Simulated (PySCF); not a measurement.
# A survey of ³³S NMR shifts

How the numbers were obtained: PBE0/pcSseg-1 with gauge-including orbitals, GFN2-xTB structure, in PySCF (isolated molecule, rapidly exchanging positions averaged, no relativistic terms, a single conformation).

Shieldings were converted by a linear fit to measured shifts: ³³S (scatter 33.3 ppm rms vs sulfate, solution or neat liquid). A few per cent of atoms miss by over 2 rms, more outside the fitted compound classes.

Question: Give the ³³S shifts of `C=CCC(=S)C1=CCC1`, `C=Cc1sccc1CC`.

Answer: 
```tsv
compound	environment	δ (ppm)
C=CCC(=S)C1=CCC1	thione sulfur	661
C=Cc1sccc1CC	aromatic ring sulfur	-112
```

Question: Match the shifts 681, 11, -146, -316 ppm to `C=C(F)SC(C#N)C#N`, `CC(=S)C1=CC=CCC1`, `C=C1[Si@@H](O)[C@@H]([SiH3])C[S@]1=O`, `C=C1C=C(C)/C1=C/SC`.

Answer: 681: CC(=S)C1=CC=CCC1 (thione sulfur); 11: C=C1[Si@@H](O)[C@@H]([SiH3])C[S@]1=O (sulfoxide sulfur); -146: C=C(F)SC(C#N)C#N (sulfide sulfur); -316: C=C1C=C(C)/C1=C/SC (sulfide sulfur).

Run times: 6 timed runs behind this (PBE0/pcSseg-1 NMR shielding; inputs of 12 to 19 atoms) needed 28 to 86 s of wall time each (median 41 s), on one thread of various Arm Neoverse and Intel Xeon processors (where recorded). Some hosts were shared with other jobs.
